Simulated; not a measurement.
All-electron atom: Pa LXXXVII in [He] 2s2 2p1.

Method: Dirac Kohn-Sham, PBE, spin-unpolarised, spherical densities, finite nucleus; open shells fill j = l - 1/2 first; Fermi nuclear charge, rms radius 5.6995 fm; computed with a radial shooting solver on a logarithmic mesh with Libxc functionals.

Energy parts (eV):
| part | energy |
|---|---|
| total | -350213.70 |
| kinetic | 472100.01 |
| electron-nucleus | -829438.79 |
| Hartree | 10094.53 |
| exchange-correlation | -2969.45 |

Orbitals (lengths in bohr, moments of r in powers of bohr; <r^-3> diverges for s and p1/2; r(90%) holds 90 % of the orbital's charge):
| orbital | occ. | eigenvalue (eV) | <r^4> | r(90%) | <r> | <r^-3> |
|---|---|---|---|---|---|---|
| 1s1/2 | 2 | -124165.6 | 2.046e-07 | 0.0256 | 0.01384 | - |
| 2s1/2 | 2 | -30984.70 | 0.00002438 | 0.0877 | 0.05564 | - |
| 2p1/2 | 1 | -30631.07 | 0.00001346 | 0.0754 | 0.04478 | - |
| 2p3/2 | 0 | -26673.31 | 0.00002418 | 0.0875 | 0.05415 | 37350 |

The highest occupied level is 2p1/2 at -30631 eV. The electron density at the nucleus is 5.48e+06 e/bohr^3.

The calculation behind this needed 0.03 s (wall time) on one thread (processor not recorded).
